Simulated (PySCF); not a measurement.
Frontier levels across methods

Species: CH7BClPSi.
Structure used (PBE0-D3(BJ)/def2-SVP), in Å, numbered top down from 1:
```
atom  x, y, z in Å
B1    -1.2537   -0.7078   -0.6715
C2    -0.6864   -2.1413   -0.6155
Si3    1.0161   -2.0844    0.1931
P4     2.4109   -0.8210   -1.0471
Cl5    1.7915   -4.0112    0.1959
H6    -1.8884   -0.2554    0.2542
H7    -1.0115    0.0132   -1.6133
H8    -0.4942   -2.5891   -1.6044
H9    -1.2617   -2.8333    0.0218
H10    0.9132   -1.6598    1.6174
H11    3.4523   -0.8657   -0.0701
H12    1.8564    0.3965   -0.5374
```

Basis pcSseg-2 throughout (PySCF), one geometry. Geometry: PBE0-D3(BJ)/def2-SVP, one conformer, isolated molecule.

**Question.** How do the orbital energies, the gap and the dipole change with the method?

**Answer.** 
| method | kind | HOMO (eV) | LUMO (eV) | gap (eV) | μ (D) | SCF cycles |
| --- | --- | --- | --- | --- | --- | --- |
| BLYP | GGA | -6.60 | -2.65 | 3.95 | 0.88 | 14 |
| B97-D | GGA | -6.71 | -2.61 | 4.10 | 0.96 | 14 |
| OPBE | GGA | -6.75 | -2.61 | 4.14 | 0.96 | 14 |
| PBE | GGA | -6.75 | -2.82 | 3.93 | 0.89 | 14 |
| KT2 | GGA | -6.81 | -2.87 | 3.94 | 0.95 | 14 |
| KT3 | GGA | -6.82 | -2.72 | 4.10 | 0.94 | 14 |
| LDA | LDA | -6.85 | -3.12 | 3.73 | 0.94 | 13 |
| BP86 | GGA | -6.85 | -2.88 | 3.97 | 0.91 | 13 |
| B97-2 | global hybrid | -7.63 | -1.84 | 5.79 | 1.10 | 12 |
| B3LYP | global hybrid | -7.64 | -2.07 | 5.57 | 1.05 | 12 |
| PBE0 | global hybrid | -7.86 | -1.87 | 5.99 | 1.10 | 12 |
| mPW1PW91 | global hybrid | -7.88 | -1.86 | 6.02 | 1.10 | 12 |
| BHandHLYP | global hybrid | -8.83 | -0.85 | 7.99 | 1.24 | 12 |
| CAM-B3LYP | range-separated hybrid | -9.12 | -0.79 | 8.33 | 1.17 | 12 |
| wB97X-D | range-separated hybrid | -9.67 | -0.03 | 9.64 | 1.19 | 13 |
| HF | Hartree–Fock | -10.38 | 1.52 | 11.89 | 1.45 | 10 |
| LC-wPBE | range-separated hybrid | -10.46 | 0.36 | 10.82 | 1.28 | 12 |

The HOMO spans 3.86 eV, from BLYP down to LC-wPBE, and the gap runs from 3.73 eV (LDA) to 11.89 eV (HF). Over the methods BLYP (0 %), B97-D (0 %), OPBE (0 %), PBE (0 %), KT2 (0 %), KT3 (0 %), LDA (0 %), BP86 (0 %), B97-2 (21 %), B3LYP (20 %), PBE0 (25 %), mPW1PW91 (25 %), BHandHLYP (50 %), HF (100 %), a straight line through the gap against the share of exact exchange rises by 0.79 eV for each 10 % (correlation coefficient 0.999). The dipole ranges from 0.88 D (BLYP) to 1.45 D (HF). This basis has no diffuse functions.

Run times: 17 timed runs behind this (inputs of 12 atoms) took 30 to 69 s of wall time each (median 54 s), on one thread of Arm Neoverse V1. Among them: HF/pcSseg-2 NMR shielding, 30 s; LDA/pcSseg-2 NMR shielding, 44 s; PBE0/pcSseg-2 NMR shielding, 45 s; B97-D/pcSseg-2 NMR shielding, 55 s; KT2/pcSseg-2 NMR shielding, 58 s; LC-wPBE/pcSseg-2 NMR shielding, 69 s. The times give a sense of scale, and aren't a controlled comparison. The hosts were shared, so the times are rough.
